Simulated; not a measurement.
Reactions of CH$_{8}$BNOSi, SMILES `COB(N)[SiH3]`.

Gas-phase electronic energies from the program, PBE0-D4/def2-TZVP geometries. CCSD(T)/CBS is the MP2 limit (def2-TZVPP, def2-QZVPP) plus CCSD(T) − MP2 in def2-TZVPP, frozen cores. This one scheme is used for every species, atoms too. Functionals use def2-TZVPP. No spin–orbit coupling; open shells (•) take unrestricted orbitals. Spin–orbit coupling would lower the free atoms: a little for B, C, O, Si. Bonds to Br, Ge are less sure, by a few kJ/mol each and by 10 to 20 or more in all where they break to atoms, as the def2 sets lack core-valence functions. Scalar relativity is left out up to krypton. Each species was taken in one conformer, which may not be the lowest.

```
                                                                 reaction  ωB97M-V (kJ/mol)  ωB97X-V (kJ/mol)  MP2/CBS(def2) (kJ/mol)  CCSD(T)/CBS(def2) (kJ/mol)
                      `COB(N)[SiH3]` + `CCCCF` → `NB([SiH3])CF` + `CCCOC`               147               145                     154                         148
`COB(N)[SiH3]` + `C[SiH](C)[GeH3]` → `N[B]([SiH3])[GeH3]` + `CO[SiH](C)C`                30                30                      24                          25
                                            `COB(N)[SiH3]` → `BN[SiH2]OC`               -46               -42                     -58                         -49
                                  `COB(N)[SiH3]` + H–F → `COB(N)F` + SiH₄              -163              -161                    -154                        -154
                                  `COB(N)[SiH3]` + H₂ → `COB[SiH3]` + NH₃                94                91                      96                          89
                                          `COB(N)[SiH3]` → `B[SiH2]C(N)O`               353               348                     355                         350
                                 `COB(N)[SiH3]` + HBr → `COB(N)Br` + SiH₄              -104              -101                    -114                        -104
                          `COB(N)[SiH3]` → B• + C• + 8 H• + N• + O• + Si•              4769              4770                    4790                        4742
                  `COB(N)[SiH3]` + `[AlH3]` → `CO[B]([AlH2])[SiH3]` + NH₃               154               151                     153                         145
                                  `COB(N)[SiH3]` + H₂O → `COB(N)O` + SiH₄              -137              -134                    -132                        -130
```

Largest T1 diagnostic: 0.015, for `CO[B]([AlH2])[SiH3]`.

Wall-clock times of runs on species here (2 to 15 atoms): B97M-V/def2-TZVPP single point (12 runs), 0.15 to 12 s each on 2 to 4 threads; wB97X-V/def2-TZVPP single point (21 runs), 0.15 to 13 s each on 2 to 4 threads, plus one NVIDIA H100 GPU for one of the runs; wB97M-V/def2-TZVPP single point (21 runs), 0.15 to 15 s each on 2 to 4 threads, plus one NVIDIA H100 GPU for one of the runs; CCSD(T)/def2-TZVPP single point (21 runs), 0.1 s to 14 min each on 2 to 4 threads, plus one NVIDIA H100 GPU for 3 of the runs. They ran on various AMD EPYC, Arm Neoverse and Intel Xeon processors (where recorded). Some hosts and some GPUs were shared, so the times are rough. The program was a development build.
